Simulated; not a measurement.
Coulomb parameter of the 5f shell of the americium ion Am2+ in the model configuration [Rn] 5f6 7p1, as a second difference U = [E(n + 0.5) + E(n - 0.5) - 2 E(n)] / (0.5)^2 with all orbitals relaxed. "Bare": the charge of the atom changes with n. "Screened": the 7p shell takes up the change at fixed total charge, which measures U(5f,5f) + U(7p,7p) - 2 U(5f,7p). All-electron calculation, scalar-relativistic Kohn-Sham, PBE, spin-unpolarised, spherical densities, point nucleus. Program: a radial shooting solver on a logarithmic mesh with Libxc functionals.

case              configuration  E - E(n) (eV)
start              [Rn] 5f6 7p1          0.000
bare +0.5        [Rn] 5f6.5 7p1         -9.728
bare -0.5        [Rn] 5f5.5 7p1         13.073
screened +0.5  [Rn] 5f6.5 7p0.5         -4.834
screened -0.5  [Rn] 5f5.5 7p1.5          6.112

U(bare) = 13.382 eV, U(screened by 7p) = 5.115 eV, against the Slater integral F0(5f,5f) = 19.868 eV with frozen orbitals.

Cost: 5 timed runs behind this needed 0.26 to 0.27 s of wall time each (median 0.27 s), on one thread (processor not recorded).
